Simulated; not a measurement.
Reactions of C₂H₈FGeNO, SMILES `C[O][Ge]([CH3])([NH2])[F]`.

Computed with an electronic-structure code on PBE0-D4/def2-TZVP structures; ΔE is electronic, products minus reactants. CCSD(T)/CBS adds triple-zeta CCSD(T) − MP2 to the extrapolated MP2 energy (def2 sets, frozen cores). Functionals use def2-TZVPP. Elements past krypton have def2 core potentials. For Ge, Hf, In, Sb outer-core shells are correlated without core-valence functions, which leaves a few kJ/mol of doubt a bond. Scalar relativity is left out up to krypton. One conformer a species, not always the lowest.

```json
{"reaction": "`C[O][Ge]([CH3])([NH2])[F]` + `O[Si@@H](Cl)[Si@@H](O)Cl` → `[CH3][Ge]([NH2])([F])[Cl]` + `CO[Si@@H](O)[Si@@H](O)Cl`", "CCSD(T)/CBS(def2) (kJ/mol)": "-30"}
{"reaction": "`C[O][Ge]([CH3])([NH2])[F]` + `[CH3][SbH][SH]` → `C[S][SbH][CH3]` + `[CH3][Ge]([NH2])([OH])[F]`", "CCSD(T)/CBS(def2) (kJ/mol)": "-44"}
{"reaction": "`C[O][Ge]([CH3])([NH2])[F]` + `CC[N](C)[Hf]([F])([F])[F]` → `CC[N](C)[Ge]([CH3])([F])[O]C` + `[NH2][Hf]([F])([F])[F]`", "CCSD(T)/CBS(def2) (kJ/mol)": "?"}
{"reaction": "`C[O][Ge]([CH3])([NH2])[F]` + `CCCCS` → `CCCCSC` + `[CH3][Ge]([NH2])([OH])[F]`", "CCSD(T)/CBS(def2) (kJ/mol)": "-51"}
{"reaction": "`C[O][Ge]([CH3])([NH2])[F]` + `[CH3][InH][SH]` → `[CH3][Ge]([NH2])([F])[SH]` + `C[O][InH][CH3]`", "CCSD(T)/CBS(def2) (kJ/mol)": "64"}
```

(1) Fill in the missing values. (Best estimate.)

Largest T1 diagnostic: 0.016, for `[NH2][Hf]([F])([F])[F]`.

Results:

(1) The program gave: `C[O][Ge]([CH3])([NH2])[F]` + `CC[N](C)[Hf]([F])([F])[F]` → `CC[N](C)[Ge]([CH3])([F])[O]C` + `[NH2][Hf]([F])([F])[F]`: +8.0 kJ/mol.

Wall times of runs on species here (7 to 23 atoms): PBE0-D4/def2-TZVPP single point (15 runs), 1.8 to 8.5 s each on 2 to 5 threads, plus one NVIDIA H100 GPU for 6 of the runs; PBE0-D4/def2-TZVP vibrational analysis (7 runs), 70 s to 5 min each on 2 to 4 threads, plus one NVIDIA H100 GPU for one of the runs. They ran on various AMD EPYC and Arm Neoverse processors (where recorded). Some hosts and some GPUs were shared, so the times are rough. The program was a development build.
